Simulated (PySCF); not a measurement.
# Computed properties of trichloroethylene (C₂HCl₃), SMILES ClC(=CCl)Cl

trichloroethylene (C₂HCl₃), SMILES ClC(Cl)=CCl. Geometry optimised at PBE0-D3(BJ)/def2-SVP. The molecule has no rotatable single bond, so this is its only conformer. All values are computed for the isolated molecule unless a solvent is named; none is compared with measurement here.

**Structure.** The optimised structure has Cs symmetry. All 12 harmonic modes at PBE0-D3(BJ)/def2-SVP (PySCF) are real, so it is a minimum. With heavy atoms numbered as in [Cl:1][CH:2]=[C:3]([Cl:4])[Cl:5], the shortest bond between them is C2–C3 at 1.339 Å and the longest C3–Cl5 at 1.721 Å.

**Vibrations.** The strongest infrared lines (harmonic, unscaled, degenerate partners summed) lie at 878 cm⁻¹ (109 km/mol, C 70 %, Cl 25 %), 962 cm⁻¹ (104 km/mol, C 79 %, H 11 %, Cl 10 %), 801 cm⁻¹ (27 km/mol, H 75 %, C 25 %). The softest mode is at 170 cm⁻¹ and the zero-point energy is 15.7 kcal/mol.

**Electronic structure.** CAM-B3LYP/def2-TZVP (PySCF) places the frontier levels at -8.60 and 0.24 eV, a gap of 8.84 eV, and gives a dipole moment of 0.87 D and a mean polarisability of 59.9 bohr³. PBE/def2-TZVP (PySCF) at the same geometry gives -6.14 and -1.79 eV, so its gap is 4.49 eV narrower. An orbital gap is neither the optical nor the fundamental gap.

**Excitations.** TDA-ωB97X/def2-SVPD (PySCF) has S1 at 6.18 eV (200 nm, f = 0.000, dark); the most intense of the 10 singlets computed lies at 6.61 eV (f = 0.50). T1 (TDA) is at 3.76 eV, 2.42 eV under S1. TDA-PBE/def2-SVPD (PySCF) puts S1 at 5.24 eV. No vertical singlet excitation falls in the visible range (under 3.1 eV).

**NMR.** GIAO shifts at PBE0/pcSseg-1 (PySCF) (non-relativistic, atoms alike by connectivity averaged): ¹³C from 131.3 to 145.2 ppm against TMS; ¹H at 6.5 ppm against TMS. Without spin–orbit terms, shifts of atoms bonded to Cl or Br come out too high.

**Solvation.** SMD-ωB97X/def2-SVP (PySCF) gives 0.8 kcal/mol in water, -3.2 kcal/mol in acetonitrile, -3.8 kcal/mol in dichloromethane (1 M in both phases, gas-phase geometry); of these solvents dichloromethane holds the molecule best.
